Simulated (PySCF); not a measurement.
NICS in isomers of C4H9N3Si.

Probes without a nucleus sit at each ring's centroid and 1 Å off its mean plane on both sides; NICS is minus the shielding there, NICSzz its component along the normal. Level: GIAO PBE0/pcSseg-1 (PySCF, non-relativistic, gas phase) on the GFN2-xTB geometries, one conformer each. Atom numbers follow the mapped SMILES.

Question: Order these rings by mean NICS(1)zz, lowest (most negative) first (ppm).
A. ring N4–C5–C6–N7–N8 in `[CH3:1][SiH:2]([CH3:3])[n:4]1[cH:5][cH:6][n:7][n:8]1`
B. ring N3–C4–C5–N7–N8 in `[CH3:1][CH2:2][n:3]1[cH:4][c:5]([SiH3:6])[n:7][n:8]1`
C. ring N4–C5–C6–N7–C8 in `[CH3:1][NH:2][SiH2:3][n:4]1[cH:5][cH:6][n:7][cH:8]1`

Answer: A (-35.2), B (-33.6), C (-30.6).

```csv
SMILES,ring,NICS(0),NICS(1),NICS(1)zz,HOMA,rms pucker (Å),ring atoms with four or more neighbours
C[SiH](C)n1ccnn1,5-membered ring with 3 N; formal bonds all aromatic,-13.1,-13.7,-35.2,0.92,0.00,0
CCn1cc([SiH3])nn1,5-membered ring with 3 N; formal bonds all aromatic,-12.6,-13.3,-33.6,0.94,0.00,0
CN[SiH2]n1ccnc1,5-membered ring with 2 N; formal bonds all aromatic,-11.9,-11.1,-30.6,0.87,0.00,0
```

NICS(0) gives the same order. The isotropic NICS(1) gives the same order. HOMA uses Krygowski's 1993 parameters. NICS(1) and NICS(1)zz are means over the two faces.

Timing: 3 timed runs behind this (PBE0/pcSseg-1 NMR shielding; inputs of 17 atoms) needed 21 to 78 s of wall time each, on one thread of Arm Neoverse V1 or Arm Neoverse V2 (where recorded). Some hosts were shared with other jobs, which can slow a run.
